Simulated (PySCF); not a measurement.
Bonds: Ni1-C2 1.790 Å, Ni1-C4 1.789 Å, Ni1-C6 1.790 Å, Ni1-C8 1.829 Å, C2-S3 1.542 Å, C4-S5 1.542 Å, C6-S7 1.542 Å, C8-O9 1.137 Å.

- PBE0-D3(BJ)/def2-SVP geometry
- GIAO B3LYP/pcSseg-1 (pcSseg-2 on Ni) shieldings
- program: PySCF 2.14
- averaged over atoms made equivalent by symmetry, fast rotation or ring inversion, in vacuum, non-relativistic Hamiltonian, a single conformation

References, each an isolated molecule treated in the same way: TMS for ¹³C (σ = 179.24 ppm); Ni(CO)4 for ⁶¹Ni (σ = -1761.96 ppm); CS2 for ³³S (σ = 485.41 ppm); H2O for ¹⁷O (σ = 334.04 ppm).

```tsv
atoms	nucleus	count	δ (ppm)
S3/S5/S7	³³S	3	420
Ni1	⁶¹Ni	1	747
C8	¹³C	1	207.0
O9	¹⁷O	1	?
C2/C4/C6	¹³C	3	?
```

Estimate the values marked ?.

Answers


- C2/C4/C6: 357.5 ppm, carbon bonded to Ni, S
- O9: 420.6 ppm, oxygen bonded to C

Shifts are as computed, not scaled to solution data. Of 1309 compounds with measured shifts, 239 miss one by over three times the rms of a fit or turn the order of signals round; such compounds aren't used in these exercises. Unscaled 17O shifts of doubly bonded oxygen tend to come out too high, by tens of ppm or more. Experimental scales use liquid or dissolved standards, which lie at an offset from isolated H2O (liquid H2O: subtract about 36 ppm).

Time and hardware: the B3LYP/pcSseg-1 Ni:pcSseg-2 NMR shielding run behind this (9 atoms in its input) took 95 s of wall time on one thread of Arm Neoverse V2, with a peak memory of 1.3 GiB. The host was shared with other jobs, which can slow a run.
